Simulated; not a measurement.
The gradient vanishes at this geometry of Ge3H7.

```xyz
10

Ge     1.5548     1.6152     0.0988
Ge    -0.4934     0.5264    -0.6042
Ge    -0.8546    -1.5035     0.6858
H      2.7612     0.6528     0.1415
H      1.9304     2.8605    -0.7339
H     -1.6611     1.5062    -0.3884
H     -0.4453     0.1901    -2.1104
H     -2.1679    -1.4105     1.4790
H      0.3009    -1.7137     1.6782
H     -0.9253    -2.7235    -0.2465
```
Charge 0, spin multiplicity 2.

A frequency calculation with PBE0/def2-TZVP, unrestricted follows. What does it show?

First-order saddle, 71i cm⁻¹. Modes (cm⁻¹): 71i, 62, 76, 240, 282, 319 (the lowest ones). The lowest imaginary mode moves mainly H8, H10, H9. Stepping along it and relaxing lowers the energy by 0.56 kcal/mol: the bonds are kept (that point against this one: another conformation, Ge–Ge–Ge–H torsions 55/60/180° against 1/50/119/121/176°), and the point group is then C1 (minimum). At the final point <S²> = 0.75.
